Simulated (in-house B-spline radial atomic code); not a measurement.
RPA and G0W0 for the radium ion Ra⁺, [Rn] 7s1, highest spin, as one setting changes: the highest l of the empty states. Start: PBE. A dash marks a level of low quasi-particle weight. Computed with a B-spline radial code for spherical atoms: all electrons, scalar-relativistic (spin-free one-electron X2C), finite nucleus, each spin shell either full or empty, empty states to the listed l with an (l + 1/2)⁻⁴ tail; G0W0 by contour deformation at full frequency.

Without the two-electron picture change, the correlation of inner shells comes somewhat too large for so heavy an element.

RPA overbinds a lone outer s electron by self-correlation, and G0W0 tends to as well.

```json
{"highest l of the empty states": "5", "RPA summed (Eh)": "-6.7277", "RPA extrapolated (Eh)": "-7.9097", "G0W0 level (eV)": "7s up -10.563"}
{"highest l of the empty states": "6", "RPA summed (Eh)": "-7.1619", "RPA extrapolated (Eh)": "-7.9076", "G0W0 level (eV)": "7s up -10.559"}
{"highest l of the empty states": "7", "RPA summed (Eh)": "-7.3978", "RPA extrapolated (Eh)": "-7.8799", "G0W0 level (eV)": "7s up -10.558"}
{"highest l of the empty states": "8", "RPA summed (Eh)": "?", "RPA extrapolated (Eh)": "?", "G0W0 level (eV)": "?"}
{"highest l of the empty states": "9", "RPA summed (Eh)": "-7.6117", "RPA extrapolated (Eh)": "-7.8267", "G0W0 level (eV)": "7s up -10.556"}
{"highest l of the empty states": "10", "RPA summed (Eh)": "?", "RPA extrapolated (Eh)": "?", "G0W0 level (eV)": "?"}
{"highest l of the empty states": "11", "RPA summed (Eh)": "-7.6927", "RPA extrapolated (Eh)": "-7.7992", "G0W0 level (eV)": "7s up -10.555"}
```

Q: What belongs in the row for 10?

A: RPA summed (Eh): -7.661; RPA extrapolated (Eh): -7.8105; G0W0 level (eV): 7s up -10.555.

Q: What belongs in the row for 8?

A: RPA summed (Eh): -7.5321; RPA extrapolated (Eh): -7.8508; G0W0 level (eV): 7s up -10.556.

Run times: 7 timed runs behind this needed 12 to 24 s of wall time each (median 18 s), on one thread of Arm Neoverse N1. The hosts were shared, so the times are rough.
